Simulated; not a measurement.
All-electron atom: Bh III in [Rn] 5f14 6d4 7s1.

Method: Dirac Kohn-Sham, BP86, spin-unpolarised, spherical densities, point nucleus; open shells fill j = l - 1/2 first; computed with a radial shooting solver on a logarithmic mesh with Libxc functionals.

Energy parts (eV):
total: -1139835.32
kinetic: 1575328.01
electron-nucleus: -3108031.94
Hartree: 410437.43
exchange-correlation: -17568.81

Orbitals (lengths in bohr, moments of r in powers of bohr; r(max) is where P^2 peaks; r(90%) holds 90 % of the orbital's charge):
| orbital | occ. | eigenvalue (eV) | r(90%) | <r^2> | <r^4> | r(max) | small-component weight |
|---|---|---|---|---|---|---|---|
| 1s1/2 | 2 | -170199.7 | 0.0201 | 0.0001634 | 8.182e-08 | 0.005883 | 1.85e-01 |
| 2s1/2 | 2 | -33839.24 | 0.0703 | 0.002345 | 0.00001016 | 0.03760 | 4.51e-02 |
| 2p1/2 | 2 | -32739.71 | 0.0599 | 0.001551 | 5.508e-06 | 0.02535 | 4.52e-02 |
| 2p3/2 | 4 | -24316.68 | 0.0767 | 0.002705 | 0.00001446 | 0.03652 | 3.52e-02 |
| 3s1/2 | 2 | -8950.412 | 0.171 | 0.01541 | 0.0003645 | 0.1077 | 1.58e-02 |
| 3p1/2 | 2 | -8460.106 | 0.164 | 0.01362 | 0.0003007 | 0.09868 | 1.57e-02 |
| 3p3/2 | 4 | -6443.981 | 0.195 | 0.01962 | 0.0006035 | 0.1204 | 1.27e-02 |
| 3d3/2 | 4 | -5734.832 | 0.173 | 0.01444 | 0.0003670 | 0.09142 | 1.26e-02 |
| 3d5/2 | 6 | -5372.644 | 0.181 | 0.01597 | 0.0004403 | 0.09686 | 1.20e-02 |
| 4s1/2 | 2 | -2495.615 | 0.356 | 0.06965 | 0.006941 | 0.2386 | 6.04e-03 |
| 4p1/2 | 2 | -2267.326 | 0.355 | 0.06828 | 0.006827 | 0.2337 | 5.93e-03 |
| 4p3/2 | 4 | -1703.737 | 0.412 | 0.09296 | 0.01250 | 0.2740 | 4.79e-03 |
| 4d3/2 | 4 | -1363.828 | 0.411 | 0.08907 | 0.01208 | 0.2601 | 4.56e-03 |
| 4d5/2 | 6 | -1269.001 | 0.426 | 0.09626 | 0.01404 | 0.2707 | 4.31e-03 |
| 4f5/2 | 6 | -821.7724 | 0.412 | 0.08409 | 0.01204 | 0.2230 | 3.97e-03 |
| 4f7/2 | 8 | -794.4405 | 0.419 | 0.08730 | 0.01292 | 0.2275 | 3.86e-03 |
| 5s1/2 | 2 | -625.1518 | 0.698 | 0.2753 | 0.1055 | 0.4791 | 2.21e-03 |
| 5p1/2 | 2 | -527.7206 | 0.721 | 0.2898 | 0.1187 | 0.4865 | 2.09e-03 |
| 5p3/2 | 4 | -372.7893 | 0.840 | 0.3935 | 0.2191 | 0.5641 | 1.64e-03 |
| 5d3/2 | 4 | -235.3173 | 0.917 | 0.4569 | 0.3091 | 0.5883 | 1.40e-03 |
| 5d5/2 | 6 | -212.9890 | 0.957 | 0.4962 | 0.3654 | 0.6112 | 1.31e-03 |
| 6s1/2 | 2 | -115.3252 | 1.49 | 1.235 | 2.168 | 0.9753 | 5.92e-04 |
| 6p1/2 | 2 | -83.4994 | 1.64 | 1.472 | 3.164 | 1.039 | 4.97e-04 |
| 6p3/2 | 4 | -55.6575 | 2.01 | 2.192 | 7.117 | 1.246 | 3.33e-04 |
| 5f5/2 | 6 | -55.6199 | 1.26 | 0.7968 | 1.146 | 0.6807 | 8.56e-04 |
| 5f7/2 | 8 | -51.5384 | 1.30 | 0.8418 | 1.293 | 0.6948 | 8.17e-04 |
| 7s1/2 | 1 | -22.7256 | 3.68 | 7.416 | 79.33 | 2.314 | 9.75e-05 |
| 6d3/2 | 4 | -22.3520 | 2.89 | 4.249 | 29.86 | 1.578 | 1.69e-04 |
| 6d5/2 | 0 | -20.4105 | 3.08 | 4.802 | 38.13 | 1.674 | 1.48e-04 |

The highest occupied level is 6d3/2 at -22.352 eV. For comparison, the ionisation energy in NIST's Atomic Spectra Database is 26.7 eV (semi-empirical). In exact Kohn-Sham theory the highest level is minus the ionisation energy, but local and semilocal functionals leave it too shallow, through self-interaction and a potential that decays too fast; potentials with the right tail come closer. The density falls to 0.001 e/bohr^3 at r = 4.01 bohr. Summed over all electrons, <r^2> = 60.71 bohr^2, which gives a Langevin (diamagnetic) susceptibility term of -48.1 x 10^-6 cm^3/mol.

Run on one thread of a shared host, so times are rough (Intel(R) Xeon(R) Platinum 8259CL CPU @ 2.50GHz): 0.36 s of CPU time, 0.36 s wall, 15 iterations on 2626 mesh points.

Beside tabulated values, note that spin-unpolarised runs miss the spin-polarisation part of the exchange energy of open shells.
